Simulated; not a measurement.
A set of 12 reactions (ligand exchange), with CCSD(T)/CBS values in kJ/mol:

```csv
reaction,ΔE
`Cl[SiH2][ZnH]` + `S[Si](Cl)(Cl)Cl` → `Cl[SiH2]S[Si](Cl)(Cl)Cl` + `[ZnH2]`,-45.8
`C[SiH](Cl)[GeH3]` + `BS` → `BS[SiH](C)Cl` + GeH₄,-43.4
`[BH2][AlH][CH3]` + `CN[SiH3]` → `[BH2][AlH][N](C)[SiH3]` + CH₄,-111.0
`B[NH][AlH2]` + `CCNC` → `CC[N](C)[AlH2]` + `BN`,-10.9
`S[SiH2]BCl` + `O[SiH2][SiH3]` → `[SiH3][SiH2]O[SiH2]S` + `BCl`,-137.6
`BC(F)(F)F` + `OCF` → `BOCF` + `FC(F)F`,-156.8
`OBB(F)[SiH3]` + CH₃NH₂ → `CNBO` + `FB[SiH3]`,-155.2
`NC(=O)[SiH2]Cl` + `[OH][GeH3]` → `Cl[SiH2][O][GeH3]` + `NC=O`,-131.4
`Cl[SiH2][ZnH]` + `BS` → `B[S][ZnH]` + `[SiH3]Cl`,-79.3
`C#[C][GeH2][SbH2]` + `C=NCO` → `C=NC[O][SbH2]` + `C#[C][GeH3]`,50.2
`O[SiH2]C[SiH](O)Cl` + `OBF` → `O[SiH2]OBF` + `C[SiH](O)Cl`,-81.4
`BC(O)OBCl` + `O[SiH2][SiH3]` → `[SiH3][SiH2]OBCl` + `BC(O)O`,-15.0
```

Computed with an electronic-structure code on PBE0-D4/def2-TZVP structures; ΔE is electronic, products minus reactants. CBS: MP2 limit from def2 TZ/QZ plus the TZ coupled-cluster correction, frozen cores. This one scheme is used for every species. Functionals use def2-TZVPP. B3LYP here is the variant with VWN-RPA as its local correlation; programs differ in this. def2 core potentials past Kr. For Ge, Sb outer-core shells are correlated without core-valence functions, which leaves a few kJ/mol of doubt a bond. Scalar relativity is left out up to krypton. Each species was taken in one conformer, which may not be the lowest. Close contacts that the SMILES don't draw, and that count in the energies: O···B 1.70 Å in `BC(O)OBCl`; O···B 1.66 Å in `BC(O)O`.

(1) Give the mean, mean absolute and largest difference (level minus CCSD(T)/CBS, kJ/mol) for: PBE-D4, PBE0-D4, B3LYP-D4, PBE, r2SCAN, B3LYP, HF/def2-TZVPP, MP2/def2-TZVPP, CCSD/def2-TZVPP, CCSD(T)/def2-TZVPP, MP2/def2-QZVPP, SCS-MP2/def2-QZVPP, HF/CBS(def2), CCSD/CBS(def2). (An estimate is asked.)

The largest T1 diagnostic in the set is 0.017, for `B[S][ZnH]` (customary mark 0.02).

CCSD(T)/CBS is a level of theory with its own doubt, and the functionals carry their triple-zeta basis error, so these figures describe this set and don't rank the functionals.

Results:

(1) The program gave:
| level | mean | mean absolute | largest |
| --- | --- | --- | --- |
| PBE-D4 | 8.3 | 10.2 | 23.8 |
| PBE0-D4 | 5.7 | 6.5 | 13.9 |
| B3LYP-D4 | 0.3 | 2.5 | 11.5 |
| PBE | 10.6 | 11.5 | 28.3 |
| r2SCAN | 1.6 | 3.0 | 8.0 |
| B3LYP | 3.9 | 6.3 | 18.2 |
| HF/def2-TZVPP | -4.0 | 12.0 | -30.9 |
| MP2/def2-TZVPP | -4.4 | 5.3 | -11.2 |
| CCSD/def2-TZVPP | -0.2 | 2.9 | -6.4 |
| CCSD(T)/def2-TZVPP | -0.5 | 1.3 | -3.7 |
| MP2/def2-QZVPP | -4.6 | 5.1 | -11.4 |
| SCS-MP2/def2-QZVPP | -4.4 | 4.9 | -9.8 |
| HF/CBS(def2) | -5.3 | 12.8 | -33.6 |
| CCSD/CBS(def2) | 0.3 | 2.4 | -4.7 |

Wall-clock times of runs on species here (3 to 15 atoms): PBE-D4/def2-TZVPP single point (45 runs), 0.3 to 6.5 s each on 2 to 4 threads, plus one NVIDIA H100 GPU for 2 of the runs; B3LYP-D4/def2-TZVPP single point (45 runs), 0.4 to 12 s each on 2 to 4 threads, plus one NVIDIA H100 GPU for 2 of the runs; CCSD(T)/def2-QZVPP single point (9 runs), 4.8 to 80 s each on 2 to 4 threads; PBE0-D4/def2-TZVP vibrational analysis (37 runs), 1.7 s to 7.6 min each on 2 to 4 threads. They ran on various AMD EPYC, Arm Neoverse and Intel Xeon processors (where recorded). Some hosts and some GPUs were shared, so the times are rough. The program was a development build.
